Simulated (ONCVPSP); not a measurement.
Cf (Z = 98): one change to an ONCV potential, before and after

- Element: californium (Cf)
- Generator: ONCVPSP 4.0.1
- Type: optimised norm-conserving Vanderbilt (ONCV)
- Functional: LDA (Perdew-Wang 92)
- Relativity: scalar-relativistic
- Frozen core: [Xe] 4f14 5d10
- Valence charge: 20
- Reference configuration: 5f10 6s2 6p6 7s2
- Partial waves: 6s+7s: rc 2.25 bohr, ncon 4, nbas 7, qcut 6.7 1/bohr, 3 projectors, debl 3.5 Ha; 6p: rc 1.65 bohr, ncon 4, nbas 7, qcut 4.2 1/bohr, 3 projectors, debl 3.6 Ha; d scattering state at 0.41 Ha: rc 1.95 bohr, ncon 3, nbas 7, qcut 4.2 1/bohr, 1 projector; 5f: rc 1.40 bohr, ncon 3, nbas 8, qcut 13 1/bohr, 2 projectors, debl 2.6 Ha
- Local potential: polynomial inside 1.05 bohr (lpopt 5, dvloc0 1 Ha)
- Core correction: none

In the d channel the program set the typed energies aside and used 0.050 Ha.

All-electron outer shells of the reference configuration (LDA (PZ), scalar-relativistic, ld1.x):

| shell | level (eV) | outermost node (bohr) | outermost maximum (bohr) |
| --- | --- | --- | --- |
| 6s | -56.57 | 0.69 | 1.18 |
| 6p | -24.34 | 0.79 | 1.44 |
| 5f | -4.22 | 0.38 | 0.87 |
| 7s | -4.18 | 1.56 | 3.25 |

Change: local potential polynomial inside 1.05 bohr (lpopt 5, dvloc0 -3 Ha).

Cutoffs: the cutoffs (Ha) at which the residual kinetic energy of the hardest occupied pseudo-wave falls to 1 and 0.1 mHa per electron; they do not see the model core or the augmentation charge, which bear on the density cutoff. Errors are all-electron minus pseudo energies relative to the spin-unpolarised reference configuration.

What does the change do?

The potential gets neither clearly harder nor softer (61 Ha and 69 Ha → 61 Ha and 69 Ha); the bound ghosts move from s to d, s; the errors of the 4 common tests hardly move. In the separable form a ghost depends on how the local part lies against the semilocal potential of the channel, so the choice of the local part can create or remove one.

```csv
quantity,base,changed
"cutoff, loose",61 Ha,61 Ha
"cutoff, tight",69 Ha,69 Ha
bound ghosts,s,"s, d"
GHOST(+) flags under 300 eV,p at 171.4 eV,p at 116.4 eV
"error for 5f10 6s2 6p6 7s1, meV [ΔE 6.86 eV]",-5.0,-5.0
"error for 5f10 6s2 6p6 7s0, meV [ΔE 19.44 eV]",-13,-13
"error for 5f9 6s2 6p6 7s0, meV [ΔE 45.19 eV]",+14,+14
"error for 5f11 6s2 6p6 7s0, meV [ΔE 7.23 eV]",-42,-42
s: phases at 2.28 bohr within 0.05 rad from the reference energy up to (Ha; the scan ends near 5),to the end of the scan,to the end of the scan
p: phases at 1.67 bohr within 0.05 rad from the reference energy up to (Ha; the scan ends near 5),to the end of the scan,to the end of the scan
d: phases at 1.98 bohr within 0.05 rad from the reference energy up to (Ha; the scan ends near 5),4.7,4.0
f: phases at 1.42 bohr within 0.05 rad from the reference energy up to (Ha; the scan ends near 5),to the end of the scan,4.8
```

 A true bound ghost makes a file unfit for plane-wave use even where its test errors are small: the radial tests pick states by their node count and pass the ghost by.

Timing: of two timed runs behind this, the shorter needed 7.5 s of wall time and the longer 8 s, on one thread (processor not recorded).
